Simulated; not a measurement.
The numbers below are computed, except where a source is named.
All-electron atom: Ac18+ in [Xe] 4f14 5d3.

Level of theory: Dirac Kohn-Sham, relativistic LDA (MacDonald-Vosko exchange, VWN5 correlation), spin-unpolarised, spherical densities, finite nucleus; open shells fill j = l - 1/2 first; Fermi nuclear charge, rms radius 5.6697 fm (a radial shooting solver on a logarithmic mesh with Libxc functionals).

Energy parts (eV):
part                       energy
total                  -696382.09
kinetic                 834344.52
electron-nucleus      -1756350.27
Hartree                 235495.12
exchange-correlation     -9871.46

Orbitals (lengths in bohr, moments of r in powers of bohr; <r^-3> diverges for s and p1/2; r(max) is where P^2 peaks):
| orbital | occ. | eigenvalue (eV) | <r^-3> | <1/r> | r(max) | small-component weight |
|---|---|---|---|---|---|---|
| 1s1/2 | 2 | -106310.9 | - | 114.9 | 0.008669 | 1.17e-01 |
| 2s1/2 | 2 | -19930.11 | - | 28.87 | 0.05130 | 2.74e-02 |
| 2p1/2 | 2 | -19236.03 | - | 28.83 | 0.03690 | 2.75e-02 |
| 2p3/2 | 4 | -16035.46 | 31010 | 21.86 | 0.04541 | 2.36e-02 |
| 3s1/2 | 2 | -5244.934 | - | 10.56 | 0.1444 | 9.37e-03 |
| 3p1/2 | 2 | -4925.241 | - | 10.47 | 0.1338 | 9.34e-03 |
| 3p3/2 | 4 | -4192.748 | 7594 | 8.631 | 0.1508 | 8.18e-03 |
| 3d3/2 | 4 | -3673.579 | 1352 | 8.542 | 0.1161 | 8.09e-03 |
| 3d5/2 | 6 | -3521.300 | 1061 | 8.156 | 0.1207 | 7.79e-03 |
| 4s1/2 | 2 | -1569.492 | - | 4.533 | 0.3216 | 3.37e-03 |
| 4p1/2 | 2 | -1425.868 | - | 4.428 | 0.3176 | 3.28e-03 |
| 4p3/2 | 4 | -1236.664 | 1979 | 3.791 | 0.3509 | 2.83e-03 |
| 4d3/2 | 4 | -1003.754 | 328.6 | 3.615 | 0.3388 | 2.64e-03 |
| 4d5/2 | 6 | -968.2652 | 251.5 | 3.480 | 0.3485 | 2.53e-03 |
| 4f5/2 | 6 | -661.2994 | 61.14 | 3.212 | 0.2979 | 2.20e-03 |
| 4f7/2 | 8 | -652.2022 | 57.51 | 3.162 | 0.3021 | 2.15e-03 |
| 5s1/2 | 2 | -597.4611 | - | 2.065 | 0.6653 | 1.13e-03 |
| 5p1/2 | 2 | -540.6522 | - | 1.972 | 0.6834 | 1.06e-03 |
| 5p3/2 | 4 | -491.9499 | 519.1 | 1.756 | 0.7470 | 9.35e-04 |
| 5d3/2 | 3 | -404.1497 | 78.04 | 1.596 | 0.7954 | 8.02e-04 |
| 5d5/2 | 0 | -395.7535 | 60.25 | 1.554 | 0.8142 | 7.77e-04 |

The highest occupied level is 5d3/2 at -404.15 eV. The density falls to 0.001 e/bohr^3 at r = 1.85 bohr.

Time and hardware: the calculation behind this took 0.14 s of wall time on one thread (processor not recorded).
